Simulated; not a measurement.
Isolated molecules relaxed with PBE0-D4/def2-TZVP; ΔE leaves out vibrations. CCSD(T)/CBS is the MP2 limit (def2-TZVPP, def2-QZVPP) plus CCSD(T) − MP2 in def2-TZVPP, frozen cores. DFT in def2-TZVPP. def2 core potentials past Kr. For Sn outer-core shells are correlated without core-valence functions, which leaves a few kJ/mol of doubt a bond. Each species was taken in one conformer, which may not be the lowest.

Consider the substitution at a C–C bond: `CB1N=C1C` + `[SH][Sn][Cl]` → `C[S][Sn][Cl]` + `CB1C=N1`.

| level | ΔE (kJ/mol) |
| --- | --- |
| r2SCAN0-D4 | 52.2 |
| ωB97M-V | 50.3 |

(1) What does CCSD(T)/CBS give? (An estimate is asked.)

Largest T1 diagnostic among the species: 0.015.

## Answers

(1) The calculation gave: +46.1 kJ/mol. The listed levels differ from it by 6.1, 4.2 kJ/mol.

The D4 term adds −4.0 kJ/mol with B3LYP and −2.1 kJ/mol with PBE0; it sums over pairs of atoms, weighted by their polarisabilities, and B3LYP, whose exchange is more repulsive, gets the larger term. At CCSD(T), def2-SVP lies +9.1 kJ/mol from the extrapolated value and def2-TZVPP +2.5 kJ/mol.

B3LYP here is the variant with VWN-RPA as its local correlation; programs differ in this.

CCSD(T)/CBS has its own doubt, a few kJ/mol and more with outer-core shells, so smaller differences from it don't rank the levels.

Wall times of runs on species here (4 to 11 atoms): PBE0-D4/def2-TZVPP single point (4 runs), 1.7 to 7.5 s each; PBE0-D4/def2-TZVP vibrational analysis (3 runs), 48 s to 2 min each. They ran on 2 threads of Arm Neoverse V2 or Intel Xeon 6975P-C (where recorded). Some hosts were shared, and the program was a development build.
